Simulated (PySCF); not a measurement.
PySCF input file for bromo(trichloro)methane (CBrCl₃), SMILES ClC(Cl)(Cl)Br, M06-2X/def2-TZVP. Geometry: PBE-D3(BJ)/def2-SVP.

```python
import numpy as np
from pyscf import gto, scf, dft, lo
from pyscf.data import radii
from pyscf.prop.polarizability import rks as pol

mol = gto.M(
    atom='''
    Cl   -1.45879981    0.84223846    1.01170943
    C    -0.00000000    0.00000001    0.42756676
    Cl    0.00000000   -1.68447691    1.01170946
    Cl    1.45879980    0.84223847    1.01170944
    Br    0.00000000   -0.00000001   -1.54750235
    ''',
    basis='def2-TZVP',
    charge=0,
    spin=0,
    symmetry=True,
    max_memory=1600,
    verbose=4,
)
mf = dft.RKS(mol, xc='m06-2x').density_fit(auxbasis='def2-universal-jkfit')
mf.grids.level = 4
mf.conv_tol = 1e-10
mf.max_cycle = 100
mf.kernel()
mf.analyze()

dm = mf.make_rdm1()
dma, dmb = (dm[0], dm[1]) if dm.ndim == 3 else (dm / 2, dm / 2)
S, Zs, sl = mol.intor('int1e_ovlp'), mol.atom_charges(), mol.aoslice_by_atom()[:, 2:]
def atom_sum(d, blocks=sl):
    return np.array([d[p0:p1].sum() for p0, p1 in blocks])
pop = {'Mulliken': (atom_sum(np.diag(dma @ S)), atom_sum(np.diag(dmb @ S)))}
for name, c in (('lowdin', lo.orth_ao(mol, 'lowdin', pre_orth_ao=None)), ('meta_lowdin', lo.orth_ao(mol, 'meta_lowdin'))):
    c = S @ c
    pop[name] = (atom_sum(np.diag(c.T @ dma @ c)), atom_sum(np.diag(c.T @ dmb @ c)))
orbo = mf.mo_coeff[:, mf.mo_occ > 0]
c = S @ lo.vec_lowdin(lo.iao.iao(mol, orbo), S)
ref = lo.iao.reference_mol(mol).aoslice_by_atom()[:, 2:]
pop['IAO'] = (atom_sum(np.diag(c.T @ dma @ c), ref), atom_sum(np.diag(c.T @ dmb @ c), ref))
for name, (a, b) in pop.items():
    print(name, 'charges', (Zs - a - b).round(4), 'spin', (a - b).round(4))
PS, RS = (dma + dmb) @ S, (dma - dmb) @ S
mayer = np.array([[(PS[a:b, c:d] * PS[c:d, a:b].T + RS[a:b, c:d] * RS[c:d, a:b].T).sum() for c, d in sl] for a, b in sl])
c = S @ lo.orth_ao(mol, 'lowdin', pre_orth_ao=None)
wa, wb = c.T @ dma @ c, c.T @ dmb @ c
wiberg = np.array([[2 * (wa[a:b, e:f]**2 + wb[a:b, e:f]**2).sum() for e, f in sl] for a, b in sl])
for i in range(mol.natm):
    for j in range(i):
        if max(mayer[i, j], wiberg[i, j]) > 0.1:
            print(f'bond order {mol.atom_symbol(j)}{j + 1}-{mol.atom_symbol(i)}{i + 1}: Mayer {mayer[i, j]:.3f}, Wiberg (Lowdin) {wiberg[i, j]:.3f}')
# multipoles about the centre of nuclear charge
Zn = np.array([gto.charge(mol.atom_pure_symbol(i)) for i in range(mol.natm)])
O = Zn @ mol.atom_coords() / Zn.sum()
R = mol.atom_coords() - O
with mol.with_common_orig(O):
    r, rr = mol.intor('int1e_r'), mol.intor('int1e_rr').reshape(3, 3, mol.nao, mol.nao)
dip = (Zs @ R - np.einsum('xij,ij->x', r, dma + dmb)) * 2.541746473
q2 = np.einsum('a,ax,ay->xy', Zs, R, R) - np.einsum('xyij,ij->xy', rr, dma + dmb)
quad = (1.5 * q2 - 0.5 * np.trace(q2) * np.eye(3)) * 1.3450342
print('dipole / D', dip.round(4), 'traceless quadrupole (Buckingham) / D A', quad.round(4))
# charges fitted to the electrostatic potential on shells of 1.4 to 2.0 van der Waals radii
rv = radii.VDW[Zn]
leb = dft.LebedevGrid.MakeAngularGrid(50)[:, :3]
pts = np.vstack([p for s in (1.4, 1.6, 1.8, 2.0) for i in range(mol.natm) for p in [mol.atom_coord(i) + s * rv[i] * leb]
                 for p in [p[(np.linalg.norm(p[:, None] - mol.atom_coords(), axis=2) >= s * rv - 1e-6).all(1)]]])
A = 1 / np.linalg.norm(pts[:, None] - mol.atom_coords(), axis=2)
V = A @ Zs - np.hstack([np.einsum('gij,ij->g', mol.intor('int1e_grids', grids=p), dma + dmb) for p in np.array_split(pts, 40)])
n = mol.natm
esp = np.linalg.solve(np.block([[A.T @ A, np.ones((n, 1))], [np.ones((1, n)), np.zeros((1, 1))]]), np.r_[A.T @ V, mol.charge])[:n]
print('ESP charges', esp.round(4))
p = pol.Polarizability(mf)
p.max_cycle_cphf = 60
try:
    alpha = p.polarizability()
except RuntimeError as err:
    print('polarisability failed:', err)
```

It prints:

```
[...]
MO #112 (A' #71), energy= 1.74349003170174 occ= 0
MO #113 (A" #42), energy= 1.7434905682905 occ= 0
MO #114 (A' #72), energy= 1.77524261327284 occ= 0
MO #115 (A" #43), energy= 1.79712465390354 occ= 0
MO #116 (A" #44), energy= 1.80531445535825 occ= 0
MO #117 (A' #73), energy= 1.80531470263265 occ= 0
MO #118 (A" #45), energy= 1.81515671916123 occ= 0
MO #119 (A' #74), energy= 1.81516378960902 occ= 0
MO #120 (A" #46), energy= 1.82532737307483 occ= 0
MO #121 (A' #75), energy= 1.8253333115679 occ= 0
MO #122 (A' #76), energy= 1.83573160184789 occ= 0
MO #123 (A" #47), energy= 1.87753248961195 occ= 0
MO #124 (A" #48), energy= 1.92690606733666 occ= 0
MO #125 (A' #77), energy= 1.92690730373507 occ= 0
MO #126 (A" #49), energy= 1.96412892135983 occ= 0
MO #127 (A' #78), energy= 1.96413245830419 occ= 0
MO #128 (A' #79), energy= 1.99430799614437 occ= 0
MO #129 (A" #50), energy= 1.99616401385666 occ= 0
MO #130 (A' #80), energy= 2.02087855093654 occ= 0
MO #131 (A' #81), energy= 2.07569132868686 occ= 0
MO #132 (A" #51), energy= 2.07569508717644 occ= 0
MO #133 (A' #82), energy= 2.09850800767096 occ= 0
MO #134 (A" #52), energy= 2.09851610639305 occ= 0
MO #135 (A" #53), energy= 2.10219758877403 occ= 0
MO #136 (A' #83), energy= 2.10651793503123 occ= 0
MO #137 (A" #54), energy= 2.11887553855607 occ= 0
MO #138 (A' #84), energy= 2.11887857013482 occ= 0
MO #139 (A" #55), energy= 2.17384172170121 occ= 0
MO #140 (A' #85), energy= 2.17384229316932 occ= 0
MO #141 (A" #56), energy= 2.19430071147723 occ= 0
MO #142 (A' #86), energy= 2.19717925113959 occ= 0
MO #143 (A" #57), energy= 2.19718934111521 occ= 0
MO #144 (A' #87), energy= 2.21467172404341 occ= 0
MO #145 (A" #58), energy= 2.23533039562565 occ= 0
MO #146 (A' #88), energy= 2.2353420340488 occ= 0
MO #147 (A" #59), energy= 2.2544902489418 occ= 0
MO #148 (A' #89), energy= 2.25449428031258 occ= 0
MO #149 (A" #60), energy= 2.27586068100225 occ= 0
MO #150 (A' #90), energy= 2.33271033228989 occ= 0
MO #151 (A' #91), energy= 2.38558017869599 occ= 0
MO #152 (A" #61), energy= 2.3855955151197 occ= 0
MO #153 (A' #92), energy= 2.48979419507436 occ= 0
MO #154 (A" #62), energy= 2.64808954899391 occ= 0
MO #155 (A' #93), energy= 2.64809720208705 occ= 0
MO #156 (A' #94), energy= 2.74648459824196 occ= 0
MO #157 (A" #63), energy= 2.9421482642833 occ= 0
MO #158 (A' #95), energy= 2.94214997627248 occ= 0
MO #159 (A' #96), energy= 3.01096432602476 occ= 0
MO #160 (A' #97), energy= 3.229470603421 occ= 0
MO #161 (A' #98), energy= 3.28936248547546 occ= 0
MO #162 (A" #64), energy= 3.28939861123867 occ= 0
MO #163 (A" #65), energy= 3.45808866451373 occ= 0
MO #164 (A" #66), energy= 3.48640603738049 occ= 0
MO #165 (A' #99), energy= 3.4864136055969 occ= 0
MO #166 (A' #100), energy= 3.56428190982871 occ= 0
MO #167 (A" #67), energy= 3.56432603145204 occ= 0
MO #168 (A' #101), energy= 3.60822724825774 occ= 0
MO #169 (A" #68), energy= 3.91536926592445 occ= 0
MO #170 (A' #102), energy= 3.91537089533328 occ= 0
MO #171 (A' #103), energy= 4.07410210301487 occ= 0
MO #172 (A" #69), energy= 4.07412175334166 occ= 0
MO #173 (A' #104), energy= 4.10463251685253 occ= 0
MO #174 (A" #70), energy= 4.25999935711994 occ= 0
MO #175 (A' #105), energy= 4.26000451618531 occ= 0
MO #176 (A' #106), energy= 4.55477974521068 occ= 0
MO #177 (A' #107), energy= 7.6258741713595 occ= 0
MO #178 (A" #71), energy= 10.7741560917978 occ= 0
MO #179 (A" #72), energy= 10.7804562437233 occ= 0
MO #180 (A' #108), energy= 10.7804579650357 occ= 0
MO #181 (A' #109), energy= 10.7872962632277 occ= 0
MO #182 (A" #73), energy= 10.8378637745133 occ= 0
MO #183 (A' #110), energy= 10.8378641217267 occ= 0
MO #184 (A' #111), energy= 11.2645336233496 occ= 0
MO #185 (A" #74), energy= 11.2645428381821 occ= 0
MO #186 (A' #112), energy= 11.3159883336772 occ= 0
MO #187 (A' #113), energy= 21.7072399080296 occ= 0
MO #188 (A' #114), energy= 25.2822980853246 occ= 0
MO #189 (A" #75), energy= 25.2823016357803 occ= 0
MO #190 (A' #115), energy= 25.3326973311966 occ= 0
 ** Mulliken pop on meta-lowdin orthogonal AOs  **
 ** Mulliken pop  **
pop of  0 Cl 1s           1.99999
pop of  0 Cl 2s           1.99975
pop of  0 Cl 3s           1.88575
pop of  0 Cl 4s           0.00287
pop of  0 Cl 5s           0.00023
pop of  0 Cl 2px          1.99997
pop of  0 Cl 2py          1.99998
pop of  0 Cl 2pz          1.99998
pop of  0 Cl 3px          1.43928
pop of  0 Cl 3py          1.78569
pop of  0 Cl 3pz          1.87168
pop of  0 Cl 4px          0.00374
pop of  0 Cl 4py          0.00264
pop of  0 Cl 4pz          0.00230
pop of  0 Cl 5px          0.00031
pop of  0 Cl 5py          0.00013
pop of  0 Cl 5pz          0.00009
pop of  0 Cl 6px          0.00009
pop of  0 Cl 6py          0.00010
pop of  0 Cl 6pz          0.00010
pop of  0 Cl 3dxy         0.00545
pop of  0 Cl 3dyz         0.00146
pop of  0 Cl 3dz^2        0.00229
pop of  0 Cl 3dxz         0.00349
pop of  0 Cl 3dx2-y2      0.00330
pop of  0 Cl 4dxy         0.00015
pop of  0 Cl 4dyz         0.00010
pop of  0 Cl 4dz^2        0.00011
pop of  0 Cl 4dxz         0.00018
pop of  0 Cl 4dx2-y2      0.00028
pop of  0 Cl 4f-3         0.00036
pop of  0 Cl 4f-2         0.00028
pop of  0 Cl 4f-1         0.00008
pop of  0 Cl 4f+0         0.00015
pop of  0 Cl 4f+1         0.00022
pop of  0 Cl 4f+2         0.00016
pop of  0 Cl 4f+3         0.00029
pop of  1 C 1s            1.99996
pop of  1 C 2s            1.13888
pop of  1 C 3s            0.00506
pop of  1 C 4s            0.00300
pop of  1 C 5s            0.00018
pop of  1 C 2px           0.91279
pop of  1 C 2py           0.91279
pop of  1 C 2pz           0.94434
pop of  1 C 3px           0.00371
pop of  1 C 3py           0.00371
pop of  1 C 3pz           0.00222
pop of  1 C 4px           0.00140
pop of  1 C 4py           0.00140
pop of  1 C 4pz           0.00201
pop of  1 C 3dxy          0.00577
pop of  1 C 3dyz          0.00565
pop of  1 C 3dz^2         0.00529
pop of  1 C 3dxz          0.00565
pop of  1 C 3dx2-y2       0.00577
pop of  1 C 4dxy          0.00004
pop of  1 C 4dyz          0.00015
pop of  1 C 4dz^2         0.00002
pop of  1 C 4dxz          0.00015
pop of  1 C 4dx2-y2       0.00004
pop of  1 C 4f-3          0.00105
pop of  1 C 4f-2          0.00009
pop of  1 C 4f-1          0.00020
pop of  1 C 4f+0          0.00104
pop of  1 C 4f+1          0.00020
pop of  1 C 4f+2          0.00009
pop of  1 C 4f+3          0.00023
pop of  2 Cl 1s           1.99999
pop of  2 Cl 2s           1.99975
pop of  2 Cl 3s           1.88575
pop of  2 Cl 4s           0.00287
pop of  2 Cl 5s           0.00023
pop of  2 Cl 2px          1.99998
pop of  2 Cl 2py          1.99996
pop of  2 Cl 2pz          1.99998
pop of  2 Cl 3px          1.95889
pop of  2 Cl 3py          1.26607
pop of  2 Cl 3pz          1.87169
pop of  2 Cl 4px          0.00209
pop of  2 Cl 4py          0.00430
pop of  2 Cl 4pz          0.00230
pop of  2 Cl 5px          0.00005
pop of  2 Cl 5py          0.00040
pop of  2 Cl 5pz          0.00009
pop of  2 Cl 6px          0.00011
pop of  2 Cl 6py          0.00009
pop of  2 Cl 6pz          0.00010
pop of  2 Cl 3dxy         0.00222
pop of  2 Cl 3dyz         0.00451
pop of  2 Cl 3dz^2        0.00229
pop of  2 Cl 3dxz         0.00045
pop of  2 Cl 3dx2-y2      0.00652
pop of  2 Cl 4dxy         0.00035
pop of  2 Cl 4dyz         0.00022
pop of  2 Cl 4dz^2        0.00011
pop of  2 Cl 4dxz         0.00006
pop of  2 Cl 4dx2-y2      0.00008
pop of  2 Cl 4f-3         0.00036
pop of  2 Cl 4f-2         0.00011
pop of  2 Cl 4f-1         0.00029
pop of  2 Cl 4f+0         0.00015
pop of  2 Cl 4f+1         0.00001
pop of  2 Cl 4f+2         0.00033
pop of  2 Cl 4f+3         0.00029
pop of  3 Cl 1s           1.99999
pop of  3 Cl 2s           1.99975
pop of  3 Cl 3s           1.88575
pop of  3 Cl 4s           0.00287
pop of  3 Cl 5s           0.00023
pop of  3 Cl 2px          1.99997
pop of  3 Cl 2py          1.99998
pop of  3 Cl 2pz          1.99998
pop of  3 Cl 3px          1.43928
pop of  3 Cl 3py          1.78569
pop of  3 Cl 3pz          1.87168
pop of  3 Cl 4px          0.00374
pop of  3 Cl 4py          0.00264
pop of  3 Cl 4pz          0.00230
pop of  3 Cl 5px          0.00031
pop of  3 Cl 5py          0.00013
pop of  3 Cl 5pz          0.00009
pop of  3 Cl 6px          0.00009
pop of  3 Cl 6py          0.00010
pop of  3 Cl 6pz          0.00010
pop of  3 Cl 3dxy         0.00545
pop of  3 Cl 3dyz         0.00146
pop of  3 Cl 3dz^2        0.00229
pop of  3 Cl 3dxz         0.00349
pop of  3 Cl 3dx2-y2      0.00330
pop of  3 Cl 4dxy         0.00015
pop of  3 Cl 4dyz         0.00010
pop of  3 Cl 4dz^2        0.00011
pop of  3 Cl 4dxz         0.00018
pop of  3 Cl 4dx2-y2      0.00028
pop of  3 Cl 4f-3         0.00036
pop of  3 Cl 4f-2         0.00028
pop of  3 Cl 4f-1         0.00008
pop of  3 Cl 4f+0         0.00015
pop of  3 Cl 4f+1         0.00022
pop of  3 Cl 4f+2         0.00016
pop of  3 Cl 4f+3         0.00029
pop of  4 Br 1s           1.99997
pop of  4 Br 2s           1.99918
pop of  4 Br 3s           1.99791
pop of  4 Br 4s           1.93114
pop of  4 Br 5s           0.00258
pop of  4 Br 6s           0.00264
pop of  4 Br 2px          1.99999
pop of  4 Br 2py          1.99999
pop of  4 Br 2pz          1.99998
pop of  4 Br 3px          1.99986
pop of  4 Br 3py          1.99986
pop of  4 Br 3pz          1.99971
pop of  4 Br 4px          1.97047
pop of  4 Br 4py          1.97047
pop of  4 Br 4pz          1.10296
pop of  4 Br 5px          0.00178
pop of  4 Br 5py          0.00178
pop of  4 Br 5pz          0.00357
pop of  4 Br 6px          0.00028
pop of  4 Br 6py          0.00028
pop of  4 Br 6pz          0.00024
pop of  4 Br 3dxy         1.99997
pop of  4 Br 3dyz         1.99997
pop of  4 Br 3dz^2        1.99997
pop of  4 Br 3dxz         1.99997
pop of  4 Br 3dx2-y2      1.99997
pop of  4 Br 4dxy         0.00024
pop of  4 Br 4dyz         0.00168
pop of  4 Br 4dz^2        0.00657
pop of  4 Br 4dxz         0.00168
pop of  4 Br 4dx2-y2      0.00024
pop of  4 Br 5dxy         0.00004
pop of  4 Br 5dyz         0.00053
pop of  4 Br 5dz^2        0.00008
pop of  4 Br 5dxz         0.00053
pop of  4 Br 5dx2-y2      0.00004
pop of  4 Br 6dxy         0.00001
pop of  4 Br 6dyz         0.00003
pop of  4 Br 6dz^2        0.00011
pop of  4 Br 6dxz         0.00003
pop of  4 Br 6dx2-y2      0.00001
pop of  4 Br 4f-3         0.00000
pop of  4 Br 4f-2         0.00004
pop of  4 Br 4f-1         0.00047
pop of  4 Br 4f+0         0.00073
pop of  4 Br 4f+1         0.00047
pop of  4 Br 4f+2         0.00004
pop of  4 Br 4f+3         0.00000
 [note: PySCF takes these on meta-Lowdin orbitals]
 ** Mulliken atomic charges  **
charge of    0Cl =     -0.01302
charge of    1C =      0.03709
charge of    2Cl =     -0.01301
charge of    3Cl =     -0.01302
charge of    4Br =      0.00195
Dipole moment(X, Y, Z, Debye): -0.00000, -0.00004, -0.04521
Mulliken charges [ 0.0016  0.0168  0.0016  0.0016 -0.0216] spin [0. 0. 0. 0. 0.]
lowdin charges [ 0.3487 -1.3158  0.3487  0.3487  0.2698] spin [0. 0. 0. 0. 0.]
meta_lowdin charges [-0.013   0.0371 -0.013  -0.013   0.002 ] spin [0. 0. 0. 0. 0.]
IAO charges [ 0.0052 -0.0497  0.0052  0.0052  0.0342] spin [0. 0. 0. 0. 0.]
bond order Cl1-C2: Mayer 1.160, Wiberg (Lowdin) 1.689
bond order Cl1-Cl3: Mayer 0.023, Wiberg (Lowdin) 0.110
bond order C2-Cl3: Mayer 1.160, Wiberg (Lowdin) 1.689
bond order Cl1-Cl4: Mayer 0.023, Wiberg (Lowdin) 0.110
bond order C2-Cl4: Mayer 1.160, Wiberg (Lowdin) 1.689
bond order Cl3-Cl4: Mayer 0.023, Wiberg (Lowdin) 0.110
bond order Cl1-Br5: Mayer 0.028, Wiberg (Lowdin) 0.127
bond order C2-Br5: Mayer 1.081, Wiberg (Lowdin) 1.559
bond order Cl3-Br5: Mayer 0.028, Wiberg (Lowdin) 0.127
bond order Cl4-Br5: Mayer 0.028, Wiberg (Lowdin) 0.127
dipole / D [-0.     -0.     -0.0452] traceless quadrupole (Buckingham) / D A [[-3.687e-01 -0.000e+00 -0.000e+00]
 [-0.000e+00 -3.684e-01  2.000e-04]
 [-0.000e+00  2.000e-04  7.371e-01]]
ESP charges [ 0.1802 -0.7017  0.1816  0.1802  0.1597]
Isotropic polarizability 68.3912898169
Polarizability anisotropy 8.31105630413
```

The calculation finished and met its thresholds.
